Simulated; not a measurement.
`C=[CH][ZnH]` + `C[SiH2]O` → `C[SiH2][O][ZnH]` + `C=C` at 600 K and 1 bar (ligand exchange at a Zn–C bond).

Computed with an electronic-structure code on PBE0-D4/def2-TZVP structures; ΔE is electronic, products minus reactants. CBS: MP2 limit from def2 TZ/QZ plus the TZ coupled-cluster correction, frozen cores. This one scheme is used for every species. Scalar relativity is left out up to krypton. One conformer a species, not always the lowest.

```tsv
species	CCSD(T)/CBS energy (Eh)	H − E (kJ/mol)	S (J/(mol·K))
`C=[CH][ZnH]`	-1856.83987	164.9	344.2
`C[SiH2]O`	-405.96945	226.1	370.1
`C[SiH2][O][ZnH]`	-2184.36423	229.9	452.0
`C=C`	-78.48111	161.6	257.2
```

H − E and S are ideal-gas, rigid-rotor, harmonic terms from PBE0-D4/def2-TZVP, for one conformer and one mirror image of each species. 1 Eh = 2625.50 kJ/mol, R = 8.31446 J/(mol·K).

**Question.** By hand: ΔE, ΔH, ΔS and ΔG.

**Answer.** ΔE = (-2184.36423) + (-78.48111) − (-1856.83987) − (-405.96945) = -0.03602 Eh = -94.6 kJ/mol. Δ(H − E) = 229.9 + 161.6 − 164.9 − 226.1 = 0.5, so ΔH = -94.1 kJ/mol. ΔS = 452.0 + 257.2 − 344.2 − 370.1 = -5.1 J/(mol·K). ΔG = -94.1 − 600 × (-5.1)/1000 = -91.0 kJ/mol.

**Question.** By hand: the equilibrium constant, and the temperature at which ΔG would vanish if ΔH and ΔS stayed fixed.

**Answer.** log₁₀ K = −ΔG/(RT ln 10) = 7.9. ΔG = 0 at ΔH/ΔS = 18451 K, far beyond where these terms or the molecules hold.

The number of gas molecules stays the same, so ΔS is small and ΔH decides. A doubt of 5 kJ/mol in ΔE shifts log₁₀ K by 0.4 here. Other conformers and mirror images would add mixing entropy, several J/(mol·K) or more a flexible species. Modes under 60 cm⁻¹, often nearly free rotors, make the harmonic entropy too high. These are equilibria of isolated gas molecules and say nothing of rates. Largest T1 diagnostic: 0.015 (customary marks: 0.02 for closed shells, 0.045 for open ones).

Wall-clock times of runs on species here (6 to 10 atoms): PBE0-D4/def2-TZVP relaxation (4 runs), 2.9 to 55 s each on 2 threads, plus one NVIDIA H100 GPU for one of the runs; PBE0-D4/def2-TZVP vibrational analysis (4 runs), 12 s to 2.3 min each on 2 threads, plus one NVIDIA H100 GPU for one of the runs. They ran on AMD EPYC 7R13 or Arm Neoverse V1 (where recorded). Some hosts and some GPUs were shared, so the times are rough. The program was a development build.
